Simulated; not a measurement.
CH₆GaNO, singlet: at the end structure of a reaction step.

The input file, in.yaml:

```yaml
crystal:
  periodic: [false, false, false]
  atoms:
    - {symbol: Ga, position_ang: [-0.399627, -0.792258, -0.426241]}
    - {symbol: N, position_ang: [-0.243172, 1.400870, -0.784072]}
    - {symbol: O, position_ang: [-1.297931, -1.023360, -1.817948]}
    - {symbol: H, position_ang: [-0.792139, 1.250302, -1.632186]}
    - {symbol: C, position_ang: [0.562581, -1.129660, 1.226264]}
    - {symbol: H, position_ang: [-0.734514, 2.049677, -0.179644]}
    - {symbol: H, position_ang: [0.649459, 1.811821, -1.033154]}
    - {symbol: H, position_ang: [0.531976, -2.187879, 1.486198]}
    - {symbol: H, position_ang: [0.118140, -0.554862, 2.041022]}
    - {symbol: H, position_ang: [1.605326, -0.824451, 1.119761]}
basis:
  gaussian: {orbitals: def2-TZVPP}
hamiltonian: {xc: {name: B2PLYP}}
```

Launched with

```bash
dft run in.yaml --threads 4 --pin off --events-out ev --progress --plain --max-ram 9574MiB
```

The run's output:

```
Functional definition: B2PLYP
  name "B2PLYP"
  cite "Grimme, J. Chem. Phys. 124, 034108 (2006) doi:10.1063/1.2148954"
  cite "Becke, Phys. Rev. A 38, 3098 (1988) doi:10.1103/PhysRevA.38.3098"
  cite "Lee, Yang & Parr, Phys. Rev. B 37, 785 (1988) doi:10.1103/PhysRevB.37.785"
  parameter a = 0.53
  parameter c = 0.27
  exchange = (1 - a)*b88_x + a*exact_x
  correlation = (1 - c)*lyp_c + c*(mp2_os + mp2_ss)
1345 factors; integrals over basis functions are off by at most 1.2e-3 eV
mean field evaluation 1: about -57017.9289 eV, gradient 8.2e1 eV
mean field evaluation 2: about -57017.9937 eV, gradient 8.2e1 eV
mean field evaluation 4: about -57027.1506 eV, gradient 4.0e1 eV
mean field evaluation 8: about -57030.6700 eV, gradient 9.9e-1 eV
mean field evaluation 16: about -57030.6895 eV, gradient 1.1e-3 eV
mean field -57030.68952596 eV, -2095.8391832891 hartree, gradient 9.4e-6 eV, S^2 0.000000; 0 other end points of the search recorded, 0 dependent functions left out
12 core orbitals not correlated: weight in the atoms' cores, before any rotation towards them, 1.000 or more for the frozen orbitals, at most 0.000 for the correlated occupied ones
reference -57030.68969315 eV, -2095.8391894335 hartree; 17, 17 occupied and 196, 196 virtual orbitals, 1345 factors
second order -30.07865818 eV of doubles, -0.00000000 eV of singles
Total energy: -57038.81093086 eV, -2096.1376394146 hartree
```

Time: 5.5 s of wall clock on 4 CPU threads of an Arm Neoverse V1; the host was shared. Peak host memory: 0.66 GiB.
